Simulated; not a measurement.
Computed with an electronic-structure code on PBE0-D4/def2-TZVP structures; ΔE is electronic, products minus reactants. CCSD(T)/CBS adds triple-zeta CCSD(T) − MP2 to the extrapolated MP2 energy (def2 sets, frozen cores). Functionals use def2-TZVPP. One conformer a species, not always the lowest.

Consider the cleavage of the Al–P bond: `C#C[SiH2][PH][AlH2]` + `O[SiH2][AlH2]` → `[AlH2][O][SiH2][AlH2]` + `C#C[SiH2]P`.

```
       level  ΔE (kJ/mol)
     LC-ωPBE        -61.4
HF/CBS(def2)       -115.1
```

Task: What does CCSD(T)/CBS give? (Best estimate.)

Result: the program gave: -66.7 kJ/mol. The listed levels differ from it by 5.3, -48.4 kJ/mol.

Largest T1 diagnostic among the species: 0.014.

At CCSD(T), def2-SVP lies −21.6 kJ/mol from the extrapolated value and def2-TZVPP −3.4 kJ/mol. In def2-TZVPP, CCSD(T) changes the Hartree–Fock value by +42.8 kJ/mol (the triples alone add +8.7 kJ/mol) and MP2 changes it by +45.9 kJ/mol. Leaving LDA and LC-ωPBE aside and taking each functional with its dispersion term where it has one, the values, not all of them listed here, spread over 43.6 kJ/mol, from CAM-B3LYP-D4 to revPBE-D4. LDA lies +14.3 kJ/mol from PBE without D4.

CCSD(T)/CBS has its own doubt, a few kJ/mol and more with outer-core shells, so smaller differences from it don't rank the levels.

Wall times of runs on species here (8 to 11 atoms): revPBE-D4/def2-TZVPP single point (4 runs), 2.5 to 3.1 s each; PBE0-D4/def2-TZVP vibrational analysis (4 runs), 1.9 to 3 min each. They ran on 2 to 4 threads of various Arm Neoverse processors. The hosts were shared with other jobs. The program was a development build.
